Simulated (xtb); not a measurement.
AlF4, charge -1, singlet, at a GFN2-xTB geometry (such geometries of metal compounds can be far from the true shape), atoms displaced at random by about 0.06 Å a coordinate; GFN2-xTB in xtb.

This input is right and runs as meant.

Here is a job for xtb.
```
$ xtb mol.xyz --gfn 2 --chrg -1 --uhf 0 --ohess --json

# file mol.xyz
5

Al    -0.03250523     0.02571165     0.04256928
F      1.63278362    -0.30412398    -0.51666625
F      0.01172413     0.78982010     1.44405418
F     -0.76537687     1.03878523    -1.00988809
F     -0.84938246    -1.50003240     0.17741937
```

It converges to -20.60157 Eh.

Edit:
```diff
-$ xtb mol.xyz --gfn 2 --chrg -1 --uhf 0 --ohess --json
+$ xtb mol.xyz --gfn 2 --chrg -1 --uhf 0 --ohess --charge=0 --json
```

Task: Predict the outcome of the edited job.

Result: An option is misspelt. The program ignores the option; the run is otherwise unchanged.

Edit:
```diff
-$ xtb mol.xyz --gfn 2 --chrg -1 --uhf 0 --ohess --json
+$ xtb mol.xyz --gfn 2 --chrg -1 --uhf 0 --ohess --alpb watre --json
```

Task: What happens when this is run?

Result: The solvent name is misspelt. The program stops before any SCF cycle: `-1- solv_model_loadInternalParam: solvent: 'watre' is not parametrized`.

Edit:
```diff
-$ xtb mol.xyz --gfn 2 --chrg -1 --uhf 0 --ohess --json
+$ xtb mol.xyz --gfn 3 --chrg -1 --uhf 0 --ohess --json
```

Task: What happens when this is run?

Result: --gfn 3 names no method. The program accepts it and gives the same energy as the correct input, -20.60157 Eh, so here the slip does no harm.
